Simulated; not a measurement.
**Cost against result**

Saddle point of CH8AlAsO, closed shell (CH₅AlO ([CH3][AlH][OH]) + AsH₃ → CH₆AlAsO ([CH3][Al]([OH])[AsH2]) + H₂; bonds formed: Al1–As6, H2–H5; bonds broken: Al1–H2, H5–As6), PBE0-D4/def2-TZVP structure:

```csv
atom,x (Å),y (Å),z (Å)
Al1,-0.4635,0.2049,0.2834
H2,-1.8148,-0.2183,-0.6892
C3,0.7877,1.3387,-0.6683
O4,-0.9202,0.2703,1.9210
H5,-1.2020,-1.1292,-0.5540
As6,0.1284,-2.3950,-0.0944
H7,0.4727,2.3857,-0.6509
H8,0.8786,1.0314,-1.7132
H9,1.7812,1.2846,-0.2144
H10,-1.6237,0.8085,2.2760
H11,0.7726,-1.7327,1.1280
H12,1.2030,-1.8488,-1.0243
```

Barriers are electronic and count from the start structure reached by relaxing down the imaginary mode.

Program: an electronic-structure code. Basis: as named in each row. Cores are frozen in the correlated methods. Filled d shells of the heavier atoms are correlated. The def2 sets are not built for correlating such inner shells, so the correlated values are less sure here. B3LYP uses VWN-RPA correlation. Extrapolation: Hartree–Fock as exp(−7.88 √X), correlation as X^−2.97.

Times are rough, for one single point on 8 threads of a shared host (Arm Neoverse V1).

The estimate by CCSD(T) at an estimated basis limit (MP2 extrapolated from triple and quadruple zeta, plus CCSD(T) − MP2 in triple zeta) is 98.5 kJ/mol.

```tsv
method	basis	time (s)	barrier (kJ/mol)	method less estimate
HF	STO-3G	under 1	281.2	182.7
PBE-D4	STO-3G	under 1	169.0	70.5
SPW92	def2-SVP	under 1	45.2	-53.3
PBE-D4	def2-SVP	under 1	66.5	-31.9
B3LYP-D4	6-31G	under 1	124.2	25.7
PBE0-D4	def2-SVP	under 1	79.4	-19.1
SPW92	def2-TZVPP	under 1	47.0	-51.5
PBE-D4	def2-TZVPP	2	66.8	-31.7
BLYP-D4	def2-TZVPP	2	85.7	-12.7
B3LYP-D4	def2-TZVPP	2	94.0	-4.5
BHLYP-D4	def2-TZVPP	2	110.5	12.1
PBE0-D4	def2-TZVPP	2	78.7	-19.7
CAM-B3LYP-D4	def2-TZVPP	2	103.9	5.5
r2SCAN-D4	def2-TZVPP	3	72.3	-26.1
wB97M-V	def2-SVP	4	100.3	1.8
r2SCAN0-D4	def2-TZVPP	4	82.3	-16.2
B2PLYP	def2-TZVPP	4	100.0	1.5
PBE-QIDH	def2-TZVPP	4	91.7	-6.8
CCSD(T)	def2-SVP	6	116.4	17.9
wB97X-V	def2-TZVPP	6	105.6	7.2
RPA on PBE	def2-TZVPP	6	106.5	8.0
B97M-V	def2-TZVPP	6	94.2	-4.3
wB97M-V	def2-TZVPP	6	102.7	4.3
MP2	def2-QZVPP	17	95.2	-3.3
CCSD(T)	def2-TZVPP	140	104.0	5.5
```

All methods are single points on the PBE0-D4 structures.

The T1 diagnostic stays at or below 0.012.

Labels in which every atom is bracketed show which atoms are joined, not bond orders.
